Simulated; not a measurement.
Ideal-gas functions of C$_{2}$H$_{2}$BFSe (`C#C[Se]BF`) at 298.15 K and 1 bar, from a frequency run at PBE0-D4/def2-TZVP.

Molar mass 134.81 g/mol, point group Cs (symmetry number 1), electronic degeneracy 1, moments of inertia 128.23, 165.196, 293.427 u Å². Harmonic wavenumbers (cm⁻¹, unscaled): 99, 181, 287, 333, 399, 577, 644, 644, 706, 802, 1079, 1341, 2173, 2649, 3477.

Use S(trans) = R[1.5 ln M + 2.5 ln T − 1.1517]; rotational temperatures θ = 24.2544 K / I; S(rot) = R[ln(√π/σ · √(T³/θAθBθC)) + 1.5]; for each mode x = 1.438777 ν̃/T, S = R[x/(eˣ − 1) − ln(1 − e⁻ˣ)] and H = RT x/(eˣ − 1); 1 cm⁻¹ = 0.0119627 kJ/mol; R = 8.31446 J/(mol·K).

By hand: the entropy, in J/(mol·K).

Translation 170.0. Rotation: θ = 0.1891, 0.1468, 0.0827 K, giving 113.6. Vibration, mode by mode: 14.53, 9.70, 6.24, 5.21, 4.04, 2.05, 1.59, 1.59, 1.25, 0.86, 0.28, 0.10, 0.00, 0.00, 0.00, in all 47.5. Electronic 0.0. Sum 331.1 J/(mol·K).

By hand: H − E and G − E in kJ/mol, counted from the electronic energy.

Zero-point energy ½ × 15391 × 0.0119627 = 92.1; thermal vibration 8.2; translation, rotation and pV give 4 RT = 9.9. H − E = 110.2 kJ/mol, and G − E = 110.2 − 298.15 × 331.1/1000 = 11.5 kJ/mol.

Vibration gives 14 % of the entropy, 14.5 J/(mol·K) of it from the mode under 150 cm⁻¹: soft modes count most, and the harmonic formula is weakest for them. The sum counts one conformer and one mirror image; others add a mixing term.

Wall-clock times of runs on this molecule (7 atoms): PBE0-D4/def2-TZVP relaxation, 41 s; PBE0-D4/def2-TZVP vibrational analysis, 2.8 min. They ran on 2 threads of Intel Xeon Platinum 8259CL. The hosts were shared, so the times are rough. The program was a development build.
